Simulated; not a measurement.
The gradient vanishes at this geometry of H5N, reached from a start meant as NH5, here in pieces H4N + H (point group C3v).

```xyz
6

N      0.0000     0.0000     0.2944
H      0.0000     0.0000     1.3299
H      0.0000     0.0000    -1.9178
H      0.9120     0.0000    -0.2100
H     -0.4560     0.7898    -0.2100
H     -0.4560    -0.7898    -0.2100
```
Charge 0, spin multiplicity 1.

Q: Is this stationary point a minimum or a saddle point for frozen-core MP2/6-31G, restricted? Give the evidence from the Hessian.

A: Saddle of order 2, 636i, 636i cm⁻¹. Vibrational wavenumbers (cm⁻¹): 636i, 636i, 1162, 1420, 1420, 1503, 1686, 1686, 3150, 3256, 3256, 3406. The lowest imaginary mode moves mainly H3, H5, H6. Stepping along the imaginary modes and relaxing lowers the energy by 3.44 eV: it ends as a complex of H3N + H2 (closest contact N1···H4 2.8 Å), SMILES N.[H][H], and the point group is then C3v (minimum of the loosely bound pieces). At the end point: Distances between the pieces and their soft modes are only loosely converged.
